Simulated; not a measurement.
All-electron atom: Mc in [Rn] 5f14 6d10 7s1 7p4 (a chosen configuration; the ground configuration is not known). Method: Dirac Kohn-Sham, PBE, spin-unpolarised, spherical densities, finite nucleus; open shells fill j = l - 1/2 first; Fermi nuclear charge, rms radius 6.1 fm (estimated from 0.836 A^(1/3) + 0.57 fm); computed with a radial shooting solver on a logarithmic mesh with Libxc functionals.

Unscreened Slater integrals over Kohn-Sham orbitals (eV). Large and small components are both included.

F0(7p3/2,7p3/2): 6.9418
F2(7p3/2,7p3/2): 3.6789
F0(7p3/2,7p1/2): 7.9891
G2(7p3/2,7p1/2): 3.3652
F0(7p3/2,7s1/2): 8.3580
G1(7p3/2,7s1/2): 3.2170
F0(7p3/2,6d5/2): 8.7119
F2(7p3/2,6d5/2): 2.6527
G1(7p3/2,6d5/2): 1.0341
G3(7p3/2,6d5/2): 0.84384
F0(7p1/2,7p1/2): 9.9329
F0(7p1/2,7s1/2): 10.776
G1(7p1/2,7s1/2): 7.1618
F0(7p1/2,6d5/2): 11.731
G3(7p1/2,6d5/2): 2.6690
F0(7s1/2,7s1/2): 11.927
F0(7s1/2,6d5/2): 13.394
G2(7s1/2,6d5/2): 4.7505
F0(6d5/2,6d5/2): 16.221
F2(6d5/2,6d5/2): 8.6769
F4(6d5/2,6d5/2): 5.8535

The calculation behind this needed 0.32 s of wall time on one thread of Arm Neoverse N1. The host was shared, so the time is rough.
